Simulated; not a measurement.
Polarisabilities and homonuclear dispersion coefficients (atomic units). Calculated with a radial shooting solver on a logarithmic mesh with Libxc functionals: scalar-relativistic Kohn-Sham, PBE, spin-polarised, spherical densities, finite nucleus; open shells are filled with parallel spins first (spin-orbit coupling, left out, can overturn this in heavy ions); Fermi nuclear charge, rms radius of each element as measured or else 0.836 A^(1/3) + 0.57 fm. Response by self-consistent Sternheimer equations with the Hartree and adiabatic LDA kernel, the relativistic mass of each level held fixed and spin-orbit coupling left out. For heavy and open-shell atoms this level of theory can miss by tens of per cent. "Uncoupled" leaves out the induced potential. Quadrupole and octupole values are given only where no p, d or f shell is open.

species,configuration,alpha1 (bohr^3),"alpha1, uncoupled",alpha2 (bohr^5),alpha3 (bohr^7),C6,C8,recommended alpha1
H,1s1,5.620,5.464,24.76,271.5,8.668,211.5,4.50711 +/- 3e-05
No,[Rn] 5f14 7s2,109.2,187.0,2150,47690,1471,142900,110 +/- 6
As3+,[Ar] 3d10 4s2,6.623,11.27,14.50,59.54,20.73,284.3,-
As+,[Ar] 3d10 4s2 4p2,16.65,25.57,-,-,101.0,-,-
Hs,[Rn] 5f14 6d6 7s2,47.14,98.96,-,-,590.7,-,36 +/- 4
Ru3+,[Kr] 4d5,5.132,7.373,-,-,23.54,-,-

Recommended values: Schwerdtfeger and Nagle, table of static dipole polarisabilities (2023 update), measured or computed.

Run times: 6 timed runs behind this took 1.4 to 5.4 s of wall time each (median 3.2 s), on one thread (processor not recorded).
